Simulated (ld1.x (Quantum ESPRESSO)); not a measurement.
# LDA (PZ) ultrasoft dataset for tantalum, scalar-relativistic all-electron reference.

Input for ld1.x (Quantum ESPRESSO) 7.5:

```
&input
   title='Ta', zed=73., rel=1, dft='PZ', iswitch=3,
   config='[Xe] 4f14 5d3 6s2 6p0',
   nld=3, rlderiv=1.90, eminld=-7.0, emaxld=5.0, deld=0.02
 /
 &inputp
   pseudotype=3, tm=.true., lloc=-1, rcloc=1.35,
   nlcc=.true., new_core_ps=.true.,
   file_pseudopw='Ta.UPF', file_wfcaegen='ae.wfc', file_wfcncgen='nc.wfc', file_beta='beta', file_chi='chi', file_wfcusgen='us.wfc'
 /
6
5S  1  0   2.00   0.00  1.40  1.55  0.0
6S  2  0   2.00   0.00  1.40  1.55  0.0
5P  2  1   6.00   0.00  1.70  1.75  0.0
6P  3  1   0.00   0.00  1.70  1.75  0.0
5D  3  2   3.00   0.00  1.25  1.70  0.0
5D  3  2   0.00   0.40  1.25  1.70  0.0
 &test
   configts(1)='5s2 5p6 5d3 6s2 6p0'
 /
```

Command:

```bash
ld1.x < Ta.in > Ta.out
```

Resulting log (shortened: banner, matrices, multipoles, cross overlaps and the repeated all-electron block are left out):

```
[... start of the log left out ...]

      Wfc   5D  rcut= 1.264  Using Troullier-Martins method
      Wfc-us  5D rcutus= 1.707  Estimated cut-off energy=    39.78 Ry

     ------------------- End of pseudopotential generation -------------------

     Computing logarithmic derivative in   1.89802

       Warning: n=2, l=0 expected 1 nodes, found 0
       Setting wfc to zero for this iteration
       (This warning will only be printed once per wavefunction)

       Zero norm: self consistency problem; state:  4 (l=  0, j=0.0)

       Warning: n=2, l=1 expected 0 nodes, found 2
       Setting wfc to zero for this iteration
       (This warning will only be printed once per wavefunction)

       Warning: n=3, l=2 expected 0 nodes, found 1
       Setting wfc to zero for this iteration
       (This warning will only be printed once per wavefunction)

       Warning: n=1, l=0 expected 0 nodes, found 2
       Setting wfc to zero for this iteration
       (This warning will only be printed once per wavefunction)

       Zero norm: self consistency problem; state:  1 (l=  0, j=0.0)
       Zero norm: self consistency problem; state:  2 (l=  1, j=0.0)
       Zero norm: self consistency problem; state:  3 (l=  2, j=0.0)

 %%%%%%%%%%%%%%%%%%%%%%%%%%%%%%%%%%%%%%%%%%%%%%%%%%%%%%%%%%%%%%%%%%%%%%%%%%%%%%
     Error in routine chargeps (1):
     negative rho
 %%%%%%%%%%%%%%%%%%%%%%%%%%%%%%%%%%%%%%%%%%%%%%%%%%%%%%%%%%%%%%%%%%%%%%%%%%%%%%

     stopping ...
```

The run stopped because the pseudo-density turned negative during the self-consistent test, most likely because a state had been found with a wrong node count and its wave set to zero before.

The run took about 0.81 s on one core of a shared server CPU.
